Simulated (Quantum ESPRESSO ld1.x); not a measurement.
Input file for ld1.x (Quantum ESPRESSO 7.5):

```
 &input
    atom='Am',
    iswitch=1,
    rel=1,
    lsd=1,
    dft='PW',
    config='[Rn] 5f7 7s2',
    prefix='ld1',
    max_out_wfc=37,
    file_charge='ld1.rho',
 /
```

Command: `OMP_NUM_THREADS=1 ld1.x < ld1.in > ld1.out`

Standard output:

```
     Program LD1 v.7.5 starts

     --------------------------- All-electron run ----------------------------

     scalar relativistic calculation

     atomic number is 95.00
     dft =PW   lsd =1 sic =0 latt =0  beta=0.20 tr2=1.0E-14
     Exchange-correlation= PW
                           (   1   4   0   0   0   0   0)
     mesh =2145 r(mesh) =  99.29777 a.u. xmin = -8.00 dx = 0.00800
     1 Ry =  13.60569312 eV, c = 137.03599908

     n l     nl                  e(Ry)          e(Ha)          e(eV)
     1 0     1S 1( 1.00)     -9229.0939     -4614.5470   -125568.2198
     2 0     2S 1( 1.00)     -1747.0001      -873.5001    -23769.1477
     2 1     2P 1( 3.00)     -1433.4468      -716.7234    -19503.0366
     3 0     3S 1( 1.00)      -445.5206      -222.7603     -6061.6171
     3 1     3P 1( 3.00)      -359.2404      -179.6202     -4887.7148
     4 0     4S 1( 1.00)      -115.4894       -57.7447     -1571.3129
     4 1     4P 1( 3.00)       -87.3618       -43.6809     -1188.6176
     3 2     3D 1( 5.00)      -288.3614      -144.1807     -3923.3561
     5 0     5S 1( 1.00)       -25.9952       -12.9976      -353.6825
     5 1     5P 1( 3.00)       -17.1531        -8.5766      -233.3804
     4 2     4D 1( 5.00)       -60.4539       -30.2269      -822.5168
     6 0     6S 1( 1.00)        -3.8368        -1.9184       -52.2027
     5 2     5D 1( 5.00)        -8.2409        -4.1205      -112.1238
     4 3     4F 1( 7.00)       -32.3818       -16.1909      -440.5768
     6 1     6P 1( 3.00)        -1.7572        -0.8786       -23.9084
     5 3     5F 1( 7.00)        -0.2760        -0.1380        -3.7551
     7 0     7S 1( 1.00)        -0.3111        -0.1555        -4.2322
     1 0     1S 2( 1.00)     -9229.0940     -4614.5470   -125568.2212
     2 0     2S 2( 1.00)     -1746.9973      -873.4986    -23769.1089
     2 1     2P 2( 3.00)     -1433.4441      -716.7221    -19503.0007
     3 0     3S 2( 1.00)      -445.4696      -222.7348     -6060.9222
     3 1     3P 2( 3.00)      -359.1874      -179.5937     -4886.9932
     4 0     4S 2( 1.00)      -115.4512       -57.7256     -1570.7930
     4 1     4P 2( 3.00)       -87.3264       -43.6632     -1188.1368
     3 2     3D 2( 5.00)      -288.3185      -144.1592     -3922.7728
     5 0     5S 2( 1.00)       -25.8239       -12.9119      -351.3515
     5 1     5P 2( 3.00)       -16.9366        -8.4683      -230.4345
     4 2     4D 2( 5.00)       -60.4151       -30.2075      -821.9891
     6 0     6S 2( 1.00)        -3.5822        -1.7911       -48.7389
     5 2     5D 2( 5.00)        -7.9831        -3.9916      -108.6161
     4 3     4F 2( 7.00)       -32.3275       -16.1637      -439.8380
     6 1     6P 2( 3.00)        -1.5652        -0.7826       -21.2960
     5 3     5F 2( 0.00)        -0.0300        -0.0150        -0.4080
     7 0     7S 2( 1.00)        -0.2785        -0.1392        -3.7886

     final scf error:  8.9E-15 reached in  34 iterations

     Etot =  -60751.408668 Ry,  -30375.704334 Ha, -826565.023126 eV
     Total magnetization:    7.00 Bohr mag.

     Ekin =   72583.088941 Ry,   36291.544470 Ha,  987543.234044 eV
     Encl = -154882.952274 Ry,  -77441.476137 Ha,-2107289.918618 eV
     Eh   =   22520.426875 Ry,   11260.213438 Ha,  306406.017063 eV
     Exc  =    -971.972210 Ry,    -485.986105 Ha,  -13224.355614 eV

     normalization and overlap integrals

     s(1S/1S) =  1.000000  <r> =   0.0130  <r2> =    0.0002  r(max) =   0.0076
     s(1S/2S) = -0.058807
     s(1S/3S) = -0.025635
     s(1S/4S) = -0.013090
     s(1S/5S) = -0.006680
     s(1S/6S) = -0.002986
     s(1S/7S) = -0.000909
     s(2S/2S) =  1.000000  <r> =   0.0545  <r2> =    0.0035  r(max) =   0.0459
     s(2S/3S) = -0.017000
     s(2S/4S) = -0.008247
     s(2S/5S) = -0.004157
     s(2S/6S) = -0.001853
     s(2S/7S) = -0.000564
     s(2P/2P) =  1.000000  <r> =   0.0513  <r2> =    0.0032  r(max) =   0.0397
     s(2P/3P) = -0.012664
     s(2P/4P) = -0.005865
     s(2P/5P) = -0.002832
     s(2P/6P) = -0.001107
     s(3S/3S) =  1.000000  <r> =   0.1409  <r2> =    0.0227  r(max) =   0.1298
     s(3S/4S) = -0.006150
     s(3S/5S) = -0.002974
     s(3S/6S) = -0.001314
     s(3S/7S) = -0.000399
     s(3P/3P) =  1.000000  <r> =   0.1459  <r2> =    0.0247  r(max) =   0.1340
     s(3P/4P) = -0.005008
     s(3P/5P) = -0.002320
     s(3P/6P) = -0.000899
     s(4S/4S) =  1.000000  <r> =   0.3040  <r2> =    0.1043  r(max) =   0.2888
     s(4S/5S) = -0.002193
     s(4S/6S) = -0.000942
     s(4S/7S) = -0.000285
     s(4P/4P) =  1.000000  <r> =   0.3291  <r2> =    0.1229  r(max) =   0.3104
     s(4P/5P) = -0.001753
     s(4P/6P) = -0.000662
     s(3D/3D) =  1.000000  <r> =   0.1329  <r2> =    0.0206  r(max) =   0.1097
     s(3D/4D) = -0.003683
     s(3D/5D) = -0.001514
     s(5S/5S) =  1.000000  <r> =   0.6260  <r2> =    0.4380  r(max) =   0.5982
     s(5S/6S) = -0.000636
     s(5S/7S) = -0.000190
     s(5P/5P) =  1.000000  <r> =   0.7074  <r2> =    0.5616  r(max) =   0.6637
     s(5P/6P) = -0.000438
     s(4D/4D) =  1.000000  <r> =   0.3408  <r2> =    0.1335  r(max) =   0.3129
     s(4D/5D) = -0.001282
     s(6S/6S) =  1.000000  <r> =   1.3803  <r2> =    2.1300  r(max) =   1.2588
     s(6S/7S) = -0.000105
     s(5D/5D) =  1.000000  <r> =   0.8258  <r2> =    0.7744  r(max) =   0.7484
     s(4F/4F) =  1.000000  <r> =   0.3340  <r2> =    0.1302  r(max) =   0.2709
     s(4F/5F) = -0.000629
     s(6P/6P) =  1.000000  <r> =   1.7347  <r2> =    3.3982  r(max) =   1.5252
     s(5F/5F) =  1.000000  <r> =   1.3401  <r2> =    2.2853  r(max) =   0.9590
     s(7S/7S) =  1.000000  <r> =   3.9653  <r2> =   17.8488  r(max) =   3.3405
     s(1S/1S) =  1.000000  <r> =   0.0130  <r2> =    0.0002  r(max) =   0.0076
     s(1S/2S) = -0.058807
     s(1S/3S) = -0.025636
     s(1S/4S) = -0.013088
     s(1S/5S) = -0.006702
     s(1S/6S) = -0.002947
     s(1S/7S) = -0.000849
     s(2S/2S) =  1.000000  <r> =   0.0545  <r2> =    0.0035  r(max) =   0.0459
     s(2S/3S) = -0.017001
     s(2S/4S) = -0.008246
     s(2S/5S) = -0.004171
     s(2S/6S) = -0.001829
     s(2S/7S) = -0.000526
     s(2P/2P) =  1.000000  <r> =   0.0513  <r2> =    0.0032  r(max) =   0.0397
     s(2P/3P) = -0.012664
     s(2P/4P) = -0.005865
     s(2P/5P) = -0.002845
     s(2P/6P) = -0.001071
     s(3S/3S) =  1.000000  <r> =   0.1409  <r2> =    0.0227  r(max) =   0.1298
     s(3S/4S) = -0.006150
     s(3S/5S) = -0.002984
     s(3S/6S) = -0.001297
     s(3S/7S) = -0.000373
     s(3P/3P) =  1.000000  <r> =   0.1459  <r2> =    0.0247  r(max) =   0.1340
     s(3P/4P) = -0.005008
     s(3P/5P) = -0.002330
     s(3P/6P) = -0.000871
     s(4S/4S) =  1.000000  <r> =   0.3040  <r2> =    0.1043  r(max) =   0.2888
     s(4S/5S) = -0.002200
     s(4S/6S) = -0.000930
     s(4S/7S) = -0.000266
     s(4P/4P) =  1.000000  <r> =   0.3291  <r2> =    0.1229  r(max) =   0.3104
     s(4P/5P) = -0.001760
     s(4P/6P) = -0.000641
     s(3D/3D) =  1.000000  <r> =   0.1329  <r2> =    0.0206  r(max) =   0.1097
     s(3D/4D) = -0.003683
     s(3D/5D) = -0.001523
     s(5S/5S) =  1.000000  <r> =   0.6246  <r2> =    0.4360  r(max) =   0.5934
     s(5S/6S) = -0.000630
     s(5S/7S) = -0.000178
     s(5P/5P) =  1.000000  <r> =   0.7054  <r2> =    0.5585  r(max) =   0.6637
     s(5P/6P) = -0.000426
     s(4D/4D) =  1.000000  <r> =   0.3407  <r2> =    0.1335  r(max) =   0.3129
     s(4D/5D) = -0.001288
     s(6S/6S) =  1.000000  <r> =   1.3933  <r2> =    2.1731  r(max) =   1.2689
     s(6S/7S) = -0.000097
     s(5D/5D) =  1.000000  <r> =   0.8233  <r2> =    0.7703  r(max) =   0.7484
     s(4F/4F) =  1.000000  <r> =   0.3338  <r2> =    0.1300  r(max) =   0.2709
     s(4F/5F) = -0.000603
     s(6P/6P) =  1.000000  <r> =   1.7747  <r2> =    3.5673  r(max) =   1.5374
     s(5F/5F) =  1.000002  <r> =   1.5015  <r2> =    3.2198  r(max) =   0.9590
     s(7S/7S) =  1.000000  <r> =   4.1537  <r2> =   19.6055  r(max) =   3.5048

     ------------------------ End of All-electron run ------------------------
```

Run on one thread of a shared host, so times are rough (Intel(R) Xeon(R) Processor @ 2.60GHz): 0.98 s of CPU time, 2.6 s wall, 34 iterations on 2145 mesh points.
